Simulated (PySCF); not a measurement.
PySCF input for C2H3BrCl2, SMILES CC(Cl)(Cl)Br, CAM-B3LYP/def2-TZVP. Geometry: B3LYP-D3(BJ)/def2-SVP.

```python
import numpy as np
from pyscf import gto, scf, dft, lo
from pyscf.data import radii
from pyscf.prop.polarizability import rks as pol

mol = gto.M(
    atom='''
    C    -0.69755987    1.78583380   -0.00000001
    C    -0.48430561    0.28553866   -0.00000000
    Cl   -1.22238376   -0.44356161   -1.46278160
    Cl   -1.22238376   -0.44356160    1.46278160
    Br    1.45460530   -0.10832504    0.00000000
    H    -0.24078685    2.22505029   -0.89736060
    H    -0.24078685    2.22505029    0.89736057
    H    -1.77737122    1.99413561   -0.00000001
    ''',
    basis='def2-TZVP',
    charge=0,
    spin=0,
    symmetry=True,
    max_memory=1600,
    verbose=4,
)
mf = dft.RKS(mol, xc='cam-b3lyp').density_fit(auxbasis='def2-universal-jkfit')
mf.grids.level = 3
mf.conv_tol = 1e-10
mf.max_cycle = 100
mf.kernel()
mf.analyze()

dm = mf.make_rdm1()
dma, dmb = (dm[0], dm[1]) if dm.ndim == 3 else (dm / 2, dm / 2)
S, Zs, sl = mol.intor('int1e_ovlp'), mol.atom_charges(), mol.aoslice_by_atom()[:, 2:]
def atom_sum(d, blocks=sl):
    return np.array([d[p0:p1].sum() for p0, p1 in blocks])
pop = {'Mulliken': (atom_sum(np.diag(dma @ S)), atom_sum(np.diag(dmb @ S)))}
for name, c in (('lowdin', lo.orth_ao(mol, 'lowdin', pre_orth_ao=None)), ('meta_lowdin', lo.orth_ao(mol, 'meta_lowdin'))):
    c = S @ c
    pop[name] = (atom_sum(np.diag(c.T @ dma @ c)), atom_sum(np.diag(c.T @ dmb @ c)))
orbo = mf.mo_coeff[:, mf.mo_occ > 0]
c = S @ lo.vec_lowdin(lo.iao.iao(mol, orbo), S)
ref = lo.iao.reference_mol(mol).aoslice_by_atom()[:, 2:]
pop['IAO'] = (atom_sum(np.diag(c.T @ dma @ c), ref), atom_sum(np.diag(c.T @ dmb @ c), ref))
for name, (a, b) in pop.items():
    print(name, 'charges', (Zs - a - b).round(4), 'spin', (a - b).round(4))
PS, RS = (dma + dmb) @ S, (dma - dmb) @ S
mayer = np.array([[(PS[a:b, c:d] * PS[c:d, a:b].T + RS[a:b, c:d] * RS[c:d, a:b].T).sum() for c, d in sl] for a, b in sl])
c = S @ lo.orth_ao(mol, 'lowdin', pre_orth_ao=None)
wa, wb = c.T @ dma @ c, c.T @ dmb @ c
wiberg = np.array([[2 * (wa[a:b, e:f]**2 + wb[a:b, e:f]**2).sum() for e, f in sl] for a, b in sl])
for i in range(mol.natm):
    for j in range(i):
        if max(mayer[i, j], wiberg[i, j]) > 0.1:
            print(f'bond order {mol.atom_symbol(j)}{j + 1}-{mol.atom_symbol(i)}{i + 1}: Mayer {mayer[i, j]:.3f}, Wiberg (Lowdin) {wiberg[i, j]:.3f}')
# multipoles about the centre of nuclear charge
Zn = np.array([gto.charge(mol.atom_pure_symbol(i)) for i in range(mol.natm)])
O = Zn @ mol.atom_coords() / Zn.sum()
R = mol.atom_coords() - O
with mol.with_common_orig(O):
    r, rr = mol.intor('int1e_r'), mol.intor('int1e_rr').reshape(3, 3, mol.nao, mol.nao)
dip = (Zs @ R - np.einsum('xij,ij->x', r, dma + dmb)) * 2.541746473
q2 = np.einsum('a,ax,ay->xy', Zs, R, R) - np.einsum('xyij,ij->xy', rr, dma + dmb)
quad = (1.5 * q2 - 0.5 * np.trace(q2) * np.eye(3)) * 1.3450342
print('dipole / D', dip.round(4), 'traceless quadrupole (Buckingham) / D A', quad.round(4))
# charges fitted to the electrostatic potential on shells of 1.4 to 2.0 van der Waals radii
rv = radii.VDW[Zn]
leb = dft.LebedevGrid.MakeAngularGrid(50)[:, :3]
pts = np.vstack([p for s in (1.4, 1.6, 1.8, 2.0) for i in range(mol.natm) for p in [mol.atom_coord(i) + s * rv[i] * leb]
                 for p in [p[(np.linalg.norm(p[:, None] - mol.atom_coords(), axis=2) >= s * rv - 1e-6).all(1)]]])
A = 1 / np.linalg.norm(pts[:, None] - mol.atom_coords(), axis=2)
V = A @ Zs - np.hstack([np.einsum('gij,ij->g', mol.intor('int1e_grids', grids=p), dma + dmb) for p in np.array_split(pts, 40)])
n = mol.natm
esp = np.linalg.solve(np.block([[A.T @ A, np.ones((n, 1))], [np.ones((1, n)), np.zeros((1, 1))]]), np.r_[A.T @ V, mol.charge])[:n]
print('ESP charges', esp.round(4))
p = pol.Polarizability(mf)
p.max_cycle_cphf = 60
try:
    alpha = p.polarizability()
except RuntimeError as err:
    print('polarisability failed:', err)
```

It prints:

```
[...]
MO #140 (A" #55), energy= 2.22747779173558 occ= 0
MO #141 (A" #56), energy= 2.24114096994055 occ= 0
MO #142 (A" #57), energy= 2.26920283125564 occ= 0
MO #143 (A' #86), energy= 2.27737444347633 occ= 0
MO #144 (A' #87), energy= 2.2792372652794 occ= 0
MO #145 (A" #58), energy= 2.2992019153966 occ= 0
MO #146 (A' #88), energy= 2.30953241822471 occ= 0
MO #147 (A" #59), energy= 2.31551520133275 occ= 0
MO #148 (A' #89), energy= 2.33925154421479 occ= 0
MO #149 (A" #60), energy= 2.36254631947783 occ= 0
MO #150 (A' #90), energy= 2.3905884853356 occ= 0
MO #151 (A" #61), energy= 2.42526472335452 occ= 0
MO #152 (A' #91), energy= 2.44365576655881 occ= 0
MO #153 (A' #92), energy= 2.51683450821393 occ= 0
MO #154 (A" #62), energy= 2.61158077128574 occ= 0
MO #155 (A' #93), energy= 2.63682018960447 occ= 0
MO #156 (A' #94), energy= 2.69061807328223 occ= 0
MO #157 (A' #95), energy= 2.76486735903564 occ= 0
MO #158 (A' #96), energy= 2.81081101640594 occ= 0
MO #159 (A" #63), energy= 2.81533415410769 occ= 0
MO #160 (A" #64), energy= 2.83598377357941 occ= 0
MO #161 (A' #97), energy= 2.93446555853813 occ= 0
MO #162 (A' #98), energy= 3.01168019893143 occ= 0
MO #163 (A' #99), energy= 3.0650302627792 occ= 0
MO #164 (A" #65), energy= 3.13644832292711 occ= 0
MO #165 (A' #100), energy= 3.15746025340062 occ= 0
MO #166 (A" #66), energy= 3.29133719465851 occ= 0
MO #167 (A' #101), energy= 3.30021439089701 occ= 0
MO #168 (A' #102), energy= 3.33427696035713 occ= 0
MO #169 (A" #67), energy= 3.40514590385015 occ= 0
MO #170 (A' #103), energy= 3.45303435041304 occ= 0
MO #171 (A" #68), energy= 3.46537388804993 occ= 0
MO #172 (A" #69), energy= 3.59686920277323 occ= 0
MO #173 (A' #104), energy= 3.60860519305802 occ= 0
MO #174 (A' #105), energy= 3.66561261904681 occ= 0
MO #175 (A" #70), energy= 3.68547709666925 occ= 0
MO #176 (A" #71), energy= 3.82204926970468 occ= 0
MO #177 (A' #106), energy= 3.83800856009164 occ= 0
MO #178 (A' #107), energy= 3.96611652433485 occ= 0
MO #179 (A" #72), energy= 3.97243035830865 occ= 0
MO #180 (A' #108), energy= 4.00879569361164 occ= 0
MO #181 (A" #73), energy= 4.04588052974075 occ= 0
MO #182 (A' #109), energy= 4.09507879915927 occ= 0
MO #183 (A" #74), energy= 4.15596458256148 occ= 0
MO #184 (A' #110), energy= 4.21537032839736 occ= 0
MO #185 (A" #75), energy= 4.29492030581101 occ= 0
MO #186 (A' #111), energy= 4.30823412453817 occ= 0
MO #187 (A' #112), energy= 4.41005635543906 occ= 0
MO #188 (A" #76), energy= 4.42426446063027 occ= 0
MO #189 (A' #113), energy= 4.47609343987085 occ= 0
MO #190 (A' #114), energy= 4.6526688337382 occ= 0
MO #191 (A' #115), energy= 4.81274625523443 occ= 0
MO #192 (A' #116), energy= 7.6181695522945 occ= 0
MO #193 (A" #77), energy= 10.7609757872458 occ= 0
MO #194 (A' #117), energy= 10.7738509304754 occ= 0
MO #195 (A" #78), energy= 10.8011038608056 occ= 0
MO #196 (A' #118), energy= 10.8118081288128 occ= 0
MO #197 (A" #79), energy= 11.2753178850071 occ= 0
MO #198 (A' #119), energy= 11.3114282129755 occ= 0
MO #199 (A' #120), energy= 21.8968351257037 occ= 0
MO #200 (A' #121), energy= 22.3295063375393 occ= 0
MO #201 (A" #80), energy= 25.2979309828617 occ= 0
MO #202 (A' #122), energy= 25.3530017912755 occ= 0
 ** Mulliken pop on meta-lowdin orthogonal AOs  **
 ** Mulliken pop  **
pop of  0 C 1s            1.99988
pop of  0 C 2s            1.03087
pop of  0 C 3s            0.00209
pop of  0 C 4s            0.00085
pop of  0 C 5s            0.00003
pop of  0 C 2px           1.14592
pop of  0 C 2py           0.97201
pop of  0 C 2pz           1.15100
pop of  0 C 3px           0.00282
pop of  0 C 3py           0.00430
pop of  0 C 3pz           0.00312
pop of  0 C 4px           0.00028
pop of  0 C 4py           0.00051
pop of  0 C 4pz           0.00023
pop of  0 C 3dxy          0.00035
pop of  0 C 3dyz          0.00061
pop of  0 C 3dz^2         0.00180
pop of  0 C 3dxz          0.00143
pop of  0 C 3dx2-y2       0.00209
pop of  0 C 4dxy          0.00031
pop of  0 C 4dyz          0.00048
pop of  0 C 4dz^2         0.00012
pop of  0 C 4dxz          0.00010
pop of  0 C 4dx2-y2       0.00017
pop of  0 C 4f-3          0.00045
pop of  0 C 4f-2          0.00008
pop of  0 C 4f-1          0.00067
pop of  0 C 4f+0          0.00002
pop of  0 C 4f+1          0.00080
pop of  0 C 4f+2          0.00004
pop of  0 C 4f+3          0.00037
pop of  1 C 1s            1.99991
pop of  1 C 2s            1.09405
pop of  1 C 3s            0.00377
pop of  1 C 4s            0.00189
pop of  1 C 5s            0.00013
pop of  1 C 2px           0.88982
pop of  1 C 2py           1.02482
pop of  1 C 2pz           0.86188
pop of  1 C 3px           0.00235
pop of  1 C 3py           0.00308
pop of  1 C 3pz           0.00364
pop of  1 C 4px           0.00136
pop of  1 C 4py           0.00065
pop of  1 C 4pz           0.00095
pop of  1 C 3dxy          0.00299
pop of  1 C 3dyz          0.00343
pop of  1 C 3dz^2         0.00478
pop of  1 C 3dxz          0.00507
pop of  1 C 3dx2-y2       0.00363
pop of  1 C 4dxy          0.00013
pop of  1 C 4dyz          0.00011
pop of  1 C 4dz^2         0.00006
pop of  1 C 4dxz          0.00008
pop of  1 C 4dx2-y2       0.00010
pop of  1 C 4f-3          0.00046
pop of  1 C 4f-2          0.00012
pop of  1 C 4f-1          0.00080
pop of  1 C 4f+0          0.00016
pop of  1 C 4f+1          0.00075
pop of  1 C 4f+2          0.00015
pop of  1 C 4f+3          0.00037
pop of  2 Cl 1s           1.99999
pop of  2 Cl 2s           1.99969
pop of  2 Cl 3s           1.88561
pop of  2 Cl 4s           0.00264
pop of  2 Cl 5s           0.00019
pop of  2 Cl 2px          1.99991
pop of  2 Cl 2py          1.99992
pop of  2 Cl 2pz          1.99989
pop of  2 Cl 3px          1.82850
pop of  2 Cl 3py          1.85645
pop of  2 Cl 3pz          1.46179
pop of  2 Cl 4px          0.00230
pop of  2 Cl 4py          0.00241
pop of  2 Cl 4pz          0.00352
pop of  2 Cl 5px          0.00014
pop of  2 Cl 5py          0.00015
pop of  2 Cl 5pz          0.00032
pop of  2 Cl 6px          0.00013
pop of  2 Cl 6py          0.00014
pop of  2 Cl 6pz          0.00007
pop of  2 Cl 3dxy         0.00142
pop of  2 Cl 3dyz         0.00416
pop of  2 Cl 3dz^2        0.00407
pop of  2 Cl 3dxz         0.00447
pop of  2 Cl 3dx2-y2      0.00110
pop of  2 Cl 4dxy         0.00009
pop of  2 Cl 4dyz         0.00014
pop of  2 Cl 4dz^2        0.00026
pop of  2 Cl 4dxz         0.00014
pop of  2 Cl 4dx2-y2      0.00011
pop of  2 Cl 4f-3         0.00004
pop of  2 Cl 4f-2         0.00025
pop of  2 Cl 4f-1         0.00027
pop of  2 Cl 4f+0         0.00020
pop of  2 Cl 4f+1         0.00029
pop of  2 Cl 4f+2         0.00015
pop of  2 Cl 4f+3         0.00004
pop of  3 Cl 1s           1.99999
pop of  3 Cl 2s           1.99969
pop of  3 Cl 3s           1.88561
pop of  3 Cl 4s           0.00264
pop of  3 Cl 5s           0.00019
pop of  3 Cl 2px          1.99991
pop of  3 Cl 2py          1.99992
pop of  3 Cl 2pz          1.99989
pop of  3 Cl 3px          1.82850
pop of  3 Cl 3py          1.85645
pop of  3 Cl 3pz          1.46179
pop of  3 Cl 4px          0.00230
pop of  3 Cl 4py          0.00241
pop of  3 Cl 4pz          0.00352
pop of  3 Cl 5px          0.00014
pop of  3 Cl 5py          0.00015
pop of  3 Cl 5pz          0.00032
pop of  3 Cl 6px          0.00013
pop of  3 Cl 6py          0.00014
pop of  3 Cl 6pz          0.00007
pop of  3 Cl 3dxy         0.00142
pop of  3 Cl 3dyz         0.00416
pop of  3 Cl 3dz^2        0.00407
pop of  3 Cl 3dxz         0.00447
pop of  3 Cl 3dx2-y2      0.00110
pop of  3 Cl 4dxy         0.00009
pop of  3 Cl 4dyz         0.00014
pop of  3 Cl 4dz^2        0.00026
pop of  3 Cl 4dxz         0.00014
pop of  3 Cl 4dx2-y2      0.00011
pop of  3 Cl 4f-3         0.00004
pop of  3 Cl 4f-2         0.00025
pop of  3 Cl 4f-1         0.00027
pop of  3 Cl 4f+0         0.00020
pop of  3 Cl 4f+1         0.00029
pop of  3 Cl 4f+2         0.00015
pop of  3 Cl 4f+3         0.00004
pop of  4 Br 1s           1.99997
pop of  4 Br 2s           1.99928
pop of  4 Br 3s           1.99793
pop of  4 Br 4s           1.93369
pop of  4 Br 5s           0.00220
pop of  4 Br 6s           0.00176
pop of  4 Br 2px          1.99998
pop of  4 Br 2py          1.99998
pop of  4 Br 2pz          1.99999
pop of  4 Br 3px          1.99960
pop of  4 Br 3py          1.99978
pop of  4 Br 3pz          1.99978
pop of  4 Br 4px          1.17262
pop of  4 Br 4py          1.95059
pop of  4 Br 4pz          1.97288
pop of  4 Br 5px          0.00352
pop of  4 Br 5py          0.00202
pop of  4 Br 5pz          0.00173
pop of  4 Br 6px          0.00039
pop of  4 Br 6py          0.00019
pop of  4 Br 6pz          0.00016
pop of  4 Br 3dxy         1.99991
pop of  4 Br 3dyz         1.99993
pop of  4 Br 3dz^2        1.99992
pop of  4 Br 3dxz         1.99991
pop of  4 Br 3dx2-y2      1.99991
pop of  4 Br 4dxy         0.00163
pop of  4 Br 4dyz         0.00034
pop of  4 Br 4dz^2        0.00198
pop of  4 Br 4dxz         0.00142
pop of  4 Br 4dx2-y2      0.00460
pop of  4 Br 5dxy         0.00036
pop of  4 Br 5dyz         0.00004
pop of  4 Br 5dz^2        0.00003
pop of  4 Br 5dxz         0.00046
pop of  4 Br 5dx2-y2      0.00016
pop of  4 Br 6dxy         0.00002
pop of  4 Br 6dyz         0.00000
pop of  4 Br 6dz^2        0.00001
pop of  4 Br 6dxz         0.00001
pop of  4 Br 6dx2-y2      0.00004
pop of  4 Br 4f-3         0.00033
pop of  4 Br 4f-2         0.00006
pop of  4 Br 4f-1         0.00003
pop of  4 Br 4f+0         0.00013
pop of  4 Br 4f+1         0.00032
pop of  4 Br 4f+2         0.00018
pop of  4 Br 4f+3         0.00043
pop of  5 H 1s            0.85617
pop of  5 H 2s            0.00416
pop of  5 H 3s            0.00263
pop of  5 H 2px           0.00014
pop of  5 H 2py           0.00021
pop of  5 H 2pz           0.00052
pop of  6 H 1s            0.85617
pop of  6 H 2s            0.00416
pop of  6 H 3s            0.00263
pop of  6 H 2px           0.00014
pop of  6 H 2py           0.00021
pop of  6 H 2pz           0.00052
pop of  7 H 1s            0.85712
pop of  7 H 2s            0.00431
pop of  7 H 3s            0.00264
pop of  7 H 2px           0.00075
pop of  7 H 2py           0.00009
pop of  7 H 2pz           0.00002
 [note: PySCF takes these on meta-Lowdin orbitals]
 ** Mulliken atomic charges  **
charge of    0C =     -0.32381
charge of    1C =      0.08848
charge of    2Cl =     -0.06093
charge of    3Cl =     -0.06093
charge of    4Br =     -0.05022
charge of    5H =      0.13617
charge of    6H =      0.13617
charge of    7H =      0.13508
Dipole moment(X, Y, Z, Debye): -0.30687,  1.77337, -0.00000
Mulliken charges [-0.3518  0.0934 -0.0605 -0.0605 -0.0506  0.1441  0.1441  0.1419] spin [0. 0. 0. 0. 0. 0. 0. 0.]
lowdin charges [-0.3542 -0.9865  0.3392  0.3392  0.2617  0.1336  0.1336  0.1334] spin [0. 0. 0. 0. 0. 0. 0. 0.]
meta_lowdin charges [-0.3238  0.0885 -0.0609 -0.0609 -0.0502  0.1362  0.1362  0.1351] spin [0. 0. 0. 0. 0. 0. 0. 0.]
IAO charges [-0.4092  0.0171 -0.0429 -0.0429 -0.0179  0.1656  0.1656  0.1646] spin [0. 0. 0. 0. 0. 0. 0. 0.]
bond order C1-C2: Mayer 0.967, Wiberg (Lowdin) 1.339
bond order C1-Cl3: Mayer 0.001, Wiberg (Lowdin) 0.145
bond order C2-Cl3: Mayer 1.137, Wiberg (Lowdin) 1.605
bond order C1-Cl4: Mayer 0.001, Wiberg (Lowdin) 0.145
bond order C2-Cl4: Mayer 1.137, Wiberg (Lowdin) 1.605
bond order Cl3-Cl4: Mayer 0.024, Wiberg (Lowdin) 0.106
bond order C1-Br5: Mayer 0.003, Wiberg (Lowdin) 0.157
bond order C2-Br5: Mayer 1.085, Wiberg (Lowdin) 1.483
bond order Cl3-Br5: Mayer 0.028, Wiberg (Lowdin) 0.122
bond order Cl4-Br5: Mayer 0.028, Wiberg (Lowdin) 0.122
bond order C1-H6: Mayer 0.956, Wiberg (Lowdin) 0.889
bond order C1-H7: Mayer 0.956, Wiberg (Lowdin) 0.889
bond order C1-H8: Mayer 0.954, Wiberg (Lowdin) 0.887
dipole / D [-0.3069  1.7734 -0.    ] traceless quadrupole (Buckingham) / D A [[-0.7776 -2.0713  0.    ]
 [-2.0713  2.6841 -0.    ]
 [ 0.     -0.     -1.9065]]
ESP charges [-0.669  -0.2806  0.0538  0.0538  0.0439  0.2639  0.2639  0.2704]
Isotropic polarizability 68.2816464685
Polarizability anisotropy 15.0195660917
```

The run converged.
